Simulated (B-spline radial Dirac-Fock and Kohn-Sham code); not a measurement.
Form factor and incoherent scattering function of Po⁷⁶⁺

System: Po⁷⁶⁺, configuration [He] 2s2 2p4.

Input file task.json (cfg lists n, l and occupation; rrms is the nuclear radius in fm):

```json
{"items": [{
  "Z": 84,
  "q": 76,
  "cfg": [[1, 0, 2], [2, 0, 2], [2, 1, 4]],
  "A": 209,
  "rrms": 5.5628,
  "do": ["scatter"],
  "s": [0.0, 0.06, 0.07, 0.09, 0.11, 0.14, 0.17, 0.21, 0.26, 0.32, 0.4, 0.5, 0.62, 0.77, 0.95, 1.18, 1.47, 1.82, 2.26, 2.81, 3.48, 4.32, 5.36],
  "pz": [0, 0.1, 0.2, 0.3, 0.4, 0.5, 0.6, 0.8, 1.0, 1.2, 1.4, 1.6, 1.8, 2.0, 2.5, 3.0, 4.0, 5.0, 7.0, 10.0, 15.0, 20.0, 30.0, 40.0, 60.0, 100.0],
  "hv_scatter": [2000, 5000, 8047.8, 17479.3, 20000, 30000, 500000, 1000000]
}]}
```

Command: `python xray_run.py task.json out`

Model: relativistic Hartree-Fock (Dirac-Fock) wave functions, averaged over the configuration. Program: a radial atomic solver. f₀ is the Fourier transform of the spherical electron density, S the Waller-Hartree incoherent function, and s = sin θ/λ. The electron scattering factor follows from the Mott-Bethe formula f_e = 0.023934 Å⁻¹·(Z − f₀)/s².

```csv
s (Å⁻¹),f₀,S,f_e (Å)
0,8.000,0.000,–
0.06,7.999,0.001,505.278
0.07,7.999,0.001,371.226
0.09,7.998,0.002,224.571
0.11,7.998,0.003,150.334
0.14,7.996,0.005,92.810
0.17,7.994,0.007,62.945
0.21,7.991,0.011,41.251
0.26,7.987,0.017,26.913
0.32,7.980,0.025,17.768
0.4,7.969,0.040,11.373
0.5,7.952,0.062,7.281
0.62,7.926,0.095,4.737
0.77,7.886,0.145,3.073
0.95,7.828,0.220,2.020
1.18,7.736,0.335,1.311
1.47,7.596,0.511,0.846
1.82,7.393,0.763,0.554
2.26,7.092,1.129,0.360
2.81,6.659,1.642,0.234
3.48,6.077,2.307,0.154
4.32,5.316,3.129,0.101
5.36,4.413,4.040,0.066
```

f₀ starts at the number of electrons, 8. The sum of ⟨r²⟩ over the electrons is 0.02632 bohr². For an ion f_e diverges as s goes to zero, because of the net charge.

Values without a named source are computed, but for edge energies of neutral atoms, which are taken from tables.
